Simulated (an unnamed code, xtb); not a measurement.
# Relative energy of two isomers of C3H8GeO3

Structure X is `[CH3][GeH]1[O]COC[O]1`, a singlet and structure Y is `C[O][GeH]1[O]CC[O]1`, a singlet. Both are isolated molecules in the gas phase, relaxed with PBE0-D3(BJ)/def2-SVP; each stands in its lowest conformer found.

Problem. Estimate E(Y) − E(X) at the level CCSD(T)/def2-SVP + ΔMP2/def2-TZVPP.

Solution. Calculated at CCSD(T)/def2-SVP + ΔMP2/def2-TZVPP: E(Y) − E(X) = −3.8 kcal/mol, so structure Y lies lower.

Level by level:

```
                             level              geometry  E(Y) − E(X) (kcal/mol)  departure from the last row (kcal/mol)  job, with rough time for the two
              PBE0-D3(BJ)/def2-SVP  PBE0-D3(BJ)/def2-SVP                      −0.2                                    +3.6                optimisation, 44 s
                       HF/def2-SVP  PBE0-D3(BJ)/def2-SVP                      −0.2                                    +3.6           part of the CCSD(T) run
                      MP2/def2-SVP  PBE0-D3(BJ)/def2-SVP                      −3.5                                    +0.3           part of the CCSD(T) run
                  CCSD(T)/def2-SVP  PBE0-D3(BJ)/def2-SVP                      −2.9                                    +0.9                      single point
CCSD(T)/def2-SVP + ΔMP2/def2-TZVPP  PBE0-D3(BJ)/def2-SVP                      −3.8                                                     single point, 2.6 min
```

As drawn, Y has 1 Ge–O, 1 C–C in place of 1 C–Ge, 1 C–O. Structure X has a 6-membered ring, Y a 5-membered ring.

PBE0-D3(BJ)/def2-SVP, HF/def2-SVP find them nearly level. The largest departure from CCSD(T)/def2-SVP + ΔMP2/def2-TZVPP is that of HF/def2-SVP, 3.6 kcal/mol. Levels run at GFN2-xTB geometries aren't shown. The last row adds to CCSD(T) the change of the MP2 difference between the two basis sets, here −0.9 kcal/mol.

With thermal terms from frequencies at re-optimised GFN2-xTB minima (ideal gas, soft modes damped towards free rotors, one conformer each, 298.15 K, 1 atm): on the last row, ΔE + ΔZPE = −3.3, ΔH = −3.1, ΔG = −3.7 kcal/mol.

The correlated steps freeze 15 core orbitals; the filled d shell of Ge is correlated, in a basis made for valence electrons. Run with the unnamed code, xtb 6.7.1; the last row on 4 threads of Arm Neoverse V1 on a shared host.
